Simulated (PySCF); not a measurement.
Isomers of CH8Si3. Gas-phase values, no solvent. One relaxed conformer stands for each flexible species; it need not be the lowest. Strings in code marks are SMILES.

The numbers are results of ωB97X-D3(BJ)/def2-TZVP // PBE0-D3(BJ)/def2-TZVP run with PySCF, not measurements. All candidates: neutral, multiplicity 1. Delta-SCF ions had no search for a lower state. Excitations are Tamm–Dancoff values on a coarser integration grid. The basis has no diffuse functions, so Rydberg states are missing or too high.

The brightest of the four lowest singlets (TDA) is 5.73 eV and the dipole moment is 0.36 D. The vertical ionisation energy (Delta-SCF) comes out as 8.62 eV.

### Question
Which member has these values?
(A) `[SiH3][Si@@H]1C[SiH2]1`
(B) `C/[SiH]=[SiH]/[SiH3]`
(C) `C=[Si]([SiH3])[SiH3]`
(D) `C/[SiH]=[SiH]\[SiH3]`

### Answer
A, `[SiH3][Si@@H]1C[SiH2]1`. The others give `C=[Si]([SiH3])[SiH3]`: 5.15 eV, 0.67 D, 8.38 eV; `C/[SiH]=[SiH]/[SiH3]`: 4.20 eV, 1.66 D, 7.49 eV; `C/[SiH]=[SiH]\[SiH3]`: 4.16 eV, 1.41 D, 7.49 eV
